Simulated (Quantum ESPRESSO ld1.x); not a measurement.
Fr LI, 37 electrons, occupied as [Ar] 3d10 4s2 4p5 4d1 5s1 (not the ground configuration).

Calculated with ld1.x of Quantum ESPRESSO 7.5: scalar-relativistic Kohn-Sham, LDA (Slater exchange, Perdew-Zunger correlation), spin-polarised, spherical densities, point nucleus; open shells are filled with parallel spins first.

Energy parts (Ry):
| part | energy |
|---|---|
| total | -44784.445 |
| kinetic | 52146.192 |
| electron-nucleus | -104969.069 |
| Hartree | 8654.169 |
| exchange-correlation | -615.736 |

Orbitals (lengths in bohr, moments of r in powers of bohr; r(max) is where P^2 peaks):
| orbital | occ. | eigenvalue (Ry) | r(max) |
|---|---|---|---|
| 1s up | 1 | -7643.56 | 0.008949 |
| 1s down | 1 | -7643.39 | 0.008949 |
| 2s up | 1 | -1556.98 | 0.05251 |
| 2s down | 1 | -1556.78 | 0.05251 |
| 2p up | 3 | -1346.29 | 0.04425 |
| 2p down | 3 | -1346.09 | 0.04425 |
| 3s up | 1 | -522.809 | 0.1474 |
| 3s down | 1 | -522.605 | 0.1474 |
| 3p up | 3 | -463.046 | 0.1485 |
| 3p down | 3 | -462.826 | 0.1485 |
| 3d up | 5 | -408.680 | 0.1206 |
| 3d down | 5 | -408.453 | 0.1206 |
| 4s up | 1 | -245.199 | 0.3130 |
| 4s down | 1 | -244.521 | 0.3129 |
| 4p up | 3 | -223.034 | 0.3259 |
| 4p down | 2 | -222.349 | 0.3258 |
| 4d up | 1 | -201.495 | 0.3191 |
| 4d down | 0 | -200.819 | 0.3189 |
| 5s up | 1 | -141.542 | 0.5572 |
| 5s down | 0 | -140.793 | 0.5569 |
| 5p up | 0 | -131.327 | 0.5833 |
| 5p down | 0 | -130.585 | 0.5832 |
| 6s up | 0 | -92.0405 | 0.8775 |
| 6s down | 0 | -91.6373 | 0.8797 |

The highest occupied level is 5s up at -1925.8 eV. The configuration is held as typed, so some empty levels lie below it. The density falls to 0.001 e/bohr^3 at r = 1.09 bohr. Spin moment in Bohr magnetons: 3. Summed over all electrons, <r^2> = 1.807 bohr^2, which gives a Langevin (diamagnetic) susceptibility term of -1.43 x 10^-6 cm^3/mol.

The run behind this took 1.6 s of wall time on one thread (processor not recorded).
